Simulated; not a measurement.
Results of a calculation; reference values are marked as such.
Species: Es II. Configuration: [Rn] 5f11 7s1 (the NIST ground configuration).

Level of theory: Dirac Kohn-Sham, LDA (Slater exchange, Perdew-Wang correlation), spin-unpolarised, spherical densities, finite nucleus; open shells are shared between the two j in proportion to 2j + 1; Fermi nuclear charge, rms radius 5.85 fm (estimated from 0.836 A^(1/3) + 0.57 fm) (a radial shooting solver on a logarithmic mesh with Libxc functionals).

Energy parts (eV):
part                       energy
total                  -923904.43
kinetic                1180272.22
electron-nucleus      -2430257.97
Hartree                 340590.94
exchange-correlation    -14509.62

Orbitals (lengths in bohr, moments of r in powers of bohr; r(max) is where P^2 peaks):
orbital     occ.  eigenvalue (eV)   <1/r>      <r^2>    r(max)      <r>  small-component weight
1s1/2          2        -138494.7   140.4  0.0002118  0.007073  0.01221                1.51e-01
2s1/2          2        -26622.08   36.15   0.003079   0.04328  0.05035                3.62e-02
2p1/2          2        -25783.27   36.22   0.002078   0.03014  0.04026                3.65e-02
2p3/2          4        -20240.09   24.82   0.003234   0.04003  0.05149                2.98e-02
3s1/2          2        -6878.019   13.03    0.01999    0.1227   0.1316                1.26e-02
3p1/2          2        -6484.629   12.97    0.01777    0.1129   0.1229                1.26e-02
3p3/2          4        -5183.184   9.936    0.02381    0.1324   0.1430                1.06e-02
3d3/2          4        -4558.687   9.844    0.01769    0.1011   0.1227                1.05e-02
3d5/2          6        -4306.443   9.283    0.01927    0.1062   0.1285                1.00e-02
4s1/2          2        -1827.723   5.596    0.09130    0.2721   0.2841                4.70e-03
4p1/2          2        -1644.533   5.494    0.09004    0.2671   0.2809                4.60e-03
4p3/2          4        -1292.617   4.452     0.1160    0.3041   0.3196                3.84e-03
4d3/2          4        -1001.494   4.281     0.1131    0.2907   0.3134                3.62e-03
4d5/2          6        -938.6417   4.083     0.1211    0.3010   0.3245                3.45e-03
4f5/2          6        -554.6313   3.843     0.1101    0.2513   0.3076                3.11e-03
4f7/2          8        -537.2826   3.769     0.1138    0.2557   0.3130                3.04e-03
5s1/2          2        -423.0942   2.541     0.3743    0.5541   0.5783                1.63e-03
5p1/2          2        -347.5515   2.432     0.3991    0.5654   0.5958                1.52e-03
5p3/2          4        -256.6569   2.031     0.5155    0.6396   0.6774                1.24e-03
5d3/2          4        -145.7345   1.811     0.6266    0.6782   0.7425                1.02e-03
5d5/2          6        -132.2654   1.731     0.6752    0.7017   0.7707                9.55e-04
5f5/2    4.71429         -12.3758   1.193      1.605    0.8405    1.135                4.91e-04
5f7/2    6.28571         -10.5843   1.151      1.763    0.8588    1.182                4.62e-04
6s1/2          2         -64.6825   1.053      1.834     1.165    1.280                3.89e-04
6p1/2          2         -42.3434  0.9315      2.304     1.263    1.429                3.09e-04
6p3/2          4         -28.4988  0.7535      3.322     1.484    1.713                2.12e-04
7s1/2          1          -9.7645  0.3574      13.75     3.049    3.500                4.77e-05

The highest occupied level is 7s1/2 at -9.764 eV. The density falls to 0.001 e/bohr^3 at r = 4.38 bohr. The electron density at the nucleus is 1.115e+07 e/bohr^3.

Cost: the calculation behind this took 0.28 s on one thread (processor not recorded).
